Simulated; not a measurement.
Harmonic frequencies (cm⁻¹) at PBE0-D4/def2-TZVP from the program: 55, 75, 123, 136, 238, 337, 386, 455, 459, 561, 604, 653, 656, 736, 761, 873, 894, 919, 1371, 2148, 2236, 2260, 3130, 3212.

Each molecule was computed in one conformer, which needn't be the lowest.

(1) Which molecule is it?
A. `[CH2]1[GeH2][GeH2]1`
B. `O=C1OC1[SiH3]`
C. `CC1C[SiH2]1`
D. `[F][Zn][GeH]1[CH2][SiH2]1`

Answers

(1) D.

Wall-clock times of runs on species here: PBE0-D4/def2-TZVP vibrational analysis (4 runs), 61 s to 3.8 min each. They ran on 2 to 4 threads of AMD EPYC 7R13 or Arm Neoverse V1 (where recorded), plus one NVIDIA H100 GPU for one of the runs. Some shared hosts and GPUs; development build.
